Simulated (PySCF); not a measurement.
Geometries of 2 isomers of C3H9ClOSi, from PBE0-D3(BJ)/def2-SVP geometry optimisation, gas phase in PySCF 2.14.0. One conformer each, no zero-point energy, no frequencies.

Problem. Which is lower in electronic energy at this level?
A.
```xyz
15
angstrom
C      4.656    5.961    2.801
C      5.554    4.834    3.270
C      4.813    3.756    4.036
O      6.559    5.392    4.116
Si     8.181    5.209    3.908
Cl     8.743    5.890    2.033
H      3.857    5.582    2.146
H      5.241    6.708    2.245
H      4.194    6.459    3.668
H      6.034    4.378    2.383
H      5.508    2.970    4.369
H      4.330    4.186    4.926
H      4.040    3.289    3.408
H      8.592    3.778    3.963
H      8.844    6.033    4.945
```
B.
```xyz
15
angstrom
C     -2.260   -0.382   -0.940
C     -1.945   -1.800   -1.410
Si    -0.263   -2.397   -0.893
Cl     0.113   -4.266   -1.727
O      0.843   -1.313   -1.474
C      2.232   -1.402   -1.303
H     -3.258   -0.059   -1.275
H     -1.524    0.336   -1.332
H     -2.242   -0.303    0.159
H     -1.980   -1.868   -2.511
H     -2.691   -2.523   -1.038
H     -0.100   -2.560    0.582
H      2.709   -0.583   -1.862
H      2.521   -1.306   -0.241
H      2.629   -2.359   -1.685
```

Solution. B. That is `O([Si@@H](CC)Cl)C`, 3.5 kcal/mol below the other.

```
         SMILES                      atoms numbered as above      E (Eh)  relative (kcal/mol)  relative (kJ/mol)  dipole (D)
CC[Si@@H](Cl)OC  [CH3:1][CH2:2][Si@@H:3]([Cl:4])[O:5][CH3:6]  -943.87765                  0.0                0.0        1.37
 CC(C)O[SiH2]Cl    [CH3:1][CH:2]([CH3:3])[O:4][SiH2:5][Cl:6]  -943.87206                  3.5               14.7        1.54
```

As drawn, the lower has an Si–C bond, which the higher lacks.

Timing: of two timed runs behind this (PBE0-D3(BJ)/def2-SVP geometry optimisation; inputs of 15 atoms), the shorter needed 83 s of wall time and the longer 4.2 min, on one thread (processor not recorded).
